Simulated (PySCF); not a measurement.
Ge(H)2(Cl)(Et) (C2H7ClGe), SMILES [CH2]([GeH2][Cl])C. Atoms are numbered in the order given.

```xyz
11

Ge     0.3127     0.6700    -0.0761
Cl     1.2969    -1.2282     0.3309
C     -1.4866     0.2510    -0.6972
C     -2.2906    -0.5759     0.2967
H      0.3105     1.4472     1.2525
H      1.1622     1.3903    -1.1369
H     -1.9826     1.2116    -0.9196
H     -1.3784    -0.2763    -1.6588
H     -2.4384    -0.0387     1.2469
H     -3.2871    -0.8236    -0.1008
H     -1.7778    -1.5216     0.5297
```
Charge 0, spin multiplicity 1.

Geometry: PBE0-D3(BJ)/def2-SVP. The values are those of a single conformer.

Two levels are set side by side: PBE/pcSseg-1 (PySCF) and HF/pcSseg-1 (PySCF). GIAO shifts against GeH4 (⁷³Ge), HCl (³⁵Cl), TMS (¹H), TMS (¹³C) at the same level; non-relativistic, no solvent, atoms listed together averaged. Without spin–orbit terms, shifts of atoms bonded to Cl or Br come out too high at both levels. Differences are taken from unrounded values.

```
quantity                PBE
--------------------  -----
δ(⁷³Ge) of Ge1 (ppm)  352.7
δ(³⁵Cl) of Cl2 (ppm)  -71.0
δ(¹³C) of C3 (ppm)     19.0
δ(¹³C) of C4 (ppm)     11.9
```

Q: These are the PBE values. What does HF give? (An estimate is asked for; the answer gives what the named calculation found.)

A: 
```json
[
 {"quantity": "δ(⁷³Ge) of Ge1 (ppm)", "HF": "264.0", "PBE minus HF": "88.7"},
 {"quantity": "δ(³⁵Cl) of Cl2 (ppm)", "HF": "-136.0", "PBE minus HF": "65.0"},
 {"quantity": "δ(¹³C) of C3 (ppm)", "HF": "9.6", "PBE minus HF": "9.4"},
 {"quantity": "δ(¹³C) of C4 (ppm)", "HF": "10.7", "PBE minus HF": "1.2"}
]
```

Rough cost on one machine, each run with all the roots and properties that it gave: HF against PBE within a factor of 2.
